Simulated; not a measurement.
The mean radii <r> (bohr) of the occupied orbitals of an atom or ion are listed with their occupations. Method: Dirac Kohn-Sham, PBE, spin-unpolarised, spherical densities, finite nucleus; Fermi nuclear charge, rms radius of each element as measured or else 0.836 A^(1/3) + 0.57 fm; computed with a radial shooting solver on a logarithmic mesh with Libxc functionals.

| orbital | occ. | <r> |
|---|---|---|
| 1s1/2 | 2 | 0.01281 |
| 2s1/2 | 2 | 0.05290 |
| 2p1/2 | 2 | 0.04254 |
| 2p3/2 | 4 | 0.05333 |
| 3s1/2 | 2 | 0.1380 |
| 3p1/2 | 2 | 0.1292 |
| 3p3/2 | 4 | 0.1486 |
| 3d3/2 | 4 | 0.1278 |
| 3d5/2 | 6 | 0.1334 |
| 4s1/2 | 2 | 0.2987 |
| 4p1/2 | 2 | 0.2961 |
| 4p3/2 | 4 | 0.3337 |
| 4d3/2 | 4 | 0.3287 |
| 4d5/2 | 6 | 0.3397 |
| 4f5/2 | 6 | 0.3250 |
| 4f7/2 | 8 | 0.3303 |
| 5s1/2 | 2 | 0.6139 |
| 5p1/2 | 2 | 0.6348 |
| 5p3/2 | 4 | 0.7139 |
| 5d3/2 | 4 | 0.7874 |
| 5d5/2 | 6 | 0.8145 |
| 6s1/2 | 2 | 1.333 |
| 6p1/2 | 2 | 1.474 |
| 6p3/2 | 4 | 1.709 |
| 5f5/2 | 2.57143 | 1.160 |
| 5f7/2 | 3.42857 | 1.191 |
| 7s1/2 | 2 | 3.527 |
| 6d3/2 | 0.4 | 2.592 |
| 6d5/2 | 0.6 | 2.761 |
| 7p1/2 | 0.333333 | 4.526 |
| 7p3/2 | 0.666667 | 5.419 |

Name the element and its charge. Open shells, if any, are shared by 2j + 1.

Answer. Z = 96, curium, charge 0: Cm in [Rn] 5f6 6d1 7s2 7p1. The 1s radius gives Z: for a bare nucleus <r> = (2 gamma + 1)/(2Z) with gamma = sqrt(1 - (Z/c)^2), 0.01264 bohr for Z = 96, and screening makes it slightly larger (0.01281 here). The occupations add up to 96, and the charge is Z minus that.

Timing: the calculation behind this took 0.21 s on one thread of Arm Neoverse V2. The host was shared with other jobs, which can slow a run.
